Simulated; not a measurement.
Isolated molecules relaxed with PBE0-D4/def2-TZVP; ΔE leaves out vibrations. CBS: MP2 limit from def2 TZ/QZ plus the TZ coupled-cluster correction, frozen cores. Functionals use def2-TZVPP. HSE06 is defined as in plane-wave codes. For Br outer-core shells are correlated without core-valence functions, which leaves a few kJ/mol of doubt a bond. Scalar relativity is left out up to krypton. One conformer a species, not always the lowest.

Reaction (formal exchange of groups at a B–N bond): `NB(Cl)Br` + `CCN` → `ClBBr` + `CC(N)N`

```tsv
level	ΔE (kJ/mol)
HSE06-D4	175.3
HSE06	175.2
MP2/def2-SVP	179.2
CCSD/def2-SVP	174.2
CCSD(T)/def2-SVP	172.5
CCSD(T)/def2-TZVPP	169.9
SCS-MP2/def2-QZVPP	173.4
CCSD/CBS(def2)	172.6
```

Task: What does CCSD(T)/CBS give? (Estimate.)

Result: The calculation gave: +171.3 kJ/mol. The listed levels differ from it by 4.0, 3.9, 7.9, 2.9, 1.2, -1.4, 2.1, 1.3 kJ/mol.

Largest T1 diagnostic among the species: 0.010.

Leaving LDA and LC-ωPBE aside and taking each functional with its dispersion term where it has one, the values, not all of them listed here, spread over 9.2 kJ/mol, from revPBE-D4 to BHLYP-D4. From BLYP to BHLYP (50 % exact exchange), in def2-TZVPP and without D4, ΔE moves by +3.9 kJ/mol.

CCSD(T)/CBS has its own doubt, a few kJ/mol and more with outer-core shells, so smaller differences from it don't rank the levels.

Wall-clock times of runs on species here (4 to 12 atoms): revPBE-D4/def2-TZVPP single point (4 runs), 0.9 to 3.1 s each; BHLYP-D4/def2-TZVPP single point (4 runs), 1.1 to 4.4 s each; MP2/def2-QZVPP single point (4 runs), 6.5 to 32 s each; PBE0-D4/def2-TZVP vibrational analysis (4 runs), 21 s to 3.5 min each. They ran on 2 threads of Intel Xeon Platinum 8259CL (where recorded). Some hosts were shared, and the program was a development build.
